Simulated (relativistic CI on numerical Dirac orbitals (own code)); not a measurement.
# Fm63+: sensitivity of the levels to the model

Base calculation: Dirac-Coulomb-Breit CI, separate exchange-only KLI orbitals for each configuration, model QED (radiative potential, 1s self-energy scaled to tabulated hydrogen-like ionisation energies), unscaled Slater integrals.

Configurations in the expansion (outside the closed core [Ar] 3d10): 4s²4p⁶4d, 4s²4p⁶4f, 4s²4p⁵4d², 4s²4p⁵4d4f, 4s4p⁶4d², 4s4p⁶4d4f, 4s²4p⁶5s, 4s²4p⁶5p, 4p⁶4d³, 4p⁵4d⁴, 4p⁵4d³4f, 4s4p⁶4f², 4s4p⁵4f³, 4p⁶4f³. Double excitations out of closed p, d and f shells are left out; levels of such configurations are missing from the list, as are those of other unlisted configurations, and high levels can miss mixing partners.

The lowest level and the first level of each name with at least 55 % of one term (blank where a level has no safe partner in the second run):

```
            Level  Base (eV)  Shift (eV)
   4s²4p⁶4d ²D3/2      0.000       0.000
   4s²4p⁶4d ²D5/2     92.927      +0.009
 4s²4p⁵4d² ⁴D°1/2    254.525      +1.182
 4s²4p⁵4d² ⁴G°9/2    343.947      +1.097
4s²4p⁵4d² ²H°11/2    351.026      +0.389
 4s²4p⁵4d² ²G°9/2    363.534      -0.860
 4s²4p⁵4d² ²P°1/2    391.864      -3.768
  4s²4p⁶4f ²F°5/2    419.362      -3.696
  4s²4p⁶4f ²F°7/2    420.991      +0.925
4s²4p⁵4d² ⁴G°11/2    436.306      +0.951
 4s²4p⁵4d4f ⁴G5/2    632.828      +2.673
 4s²4p⁵4d4f ⁴D1/2    648.558      +1.150
```

At this charge energies of transitions that change n are usually good to better than 1 %, and those within a shell (Δn = 0) to a few per cent.

One thing was changed in a second run, which moved the levels as shown. Which?
A. configuration mixing switched off
B. non-relativistic limit
C. Breit term removed
D. valence Slater integrals scaled by 0.9
E. QED terms removed
F. one mean potential for all configurations

D. Valence Slater integrals scaled by 0.9. Scaling acts on the splittings between terms and on the mixing, and leaves the fine structure of pure LS terms nearly alone; in jj coupling it moves the levels of one term differently.

LS names give the leading component of a level, which can be under half, so a name can repeat, a term be missing and a line seem to break the LS rules.

Run times: of two timed runs behind this, the shorter took 2.4 s of wall time and the longer 2.5 s, on one thread of Arm Neoverse N1. The hosts were shared with other jobs, which can slow a run.
